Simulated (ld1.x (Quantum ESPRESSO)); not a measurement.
## PBE TM semilocal dataset for americium, scalar-relativistic all-electron reference.

Am (Z = 95), norm-conserving Troullier–Martins (semilocal form), made with ld1.x (Quantum ESPRESSO) 7.5 (PBE, scalar-relativistic). Core [Xe] 4f14 5d10, reference 5f6 6s2 6p6 6d0 7s0 7p0 (charge +3). Waves: 6s (bound): rc 1.85 bohr; 6d (bound, empty): rc 3.10 bohr; 5f (bound): rc 1.35 bohr; 6p (bound): rc 2.00 bohr. Local part: the p channel. Core correction: none.

All-electron outer shells of the reference configuration (PBE, scalar-relativistic, ld1.x):

| shell | level (eV) | outermost node (bohr) | outermost maximum (bohr) |
| --- | --- | --- | --- |
| 5p | -261.12 | 0.39 | 0.67 |
| 5d | -139.34 | 0.41 | 0.75 |
| 6s | -77.75 | 0.73 | 1.26 |
| 6p | -48.71 | 0.83 | 1.50 |
| 5f | -29.55 | 0.41 | 0.95 |
| 6d | -22.95 | 1.00 | 2.08 |
| 7s | -22.94 | 1.61 | 2.92 |
| 7p | -16.47 | 1.98 | 3.61 |

Results:

| Quantity | Value |
| --- | --- |
| Cutoffs needed | 140 Ry and 160 Ry (the cutoffs (Ry, on a coarse ladder) from which the occupation-weighted sum of valence levels, in a spherical-Bessel basis at the reference potential, stays within 10 and 1 mRy of its value at 400 Ry) |
| Ghost test | no extra level below or beside the all-electron valence levels (s, d, f, p tested); the semilocal form is local in each channel, so this says nothing of the separable form that plane-wave codes build from it (spherical-Bessel basis up to 400 Ry, 20 bohr box) |
| Configuration tests | 2 of 7 tests not solved or not reliable; not counted: 5f7 6s2 6p6 6d0 7s1 7p1 (solver errors, printed error -13.2 eV); 5f7 6s2 6p6 6d0 7s0 7p2 (solver errors, printed error -7.5 eV) |

Generation and tests took about 2.8 s on one core of a shared server CPU.
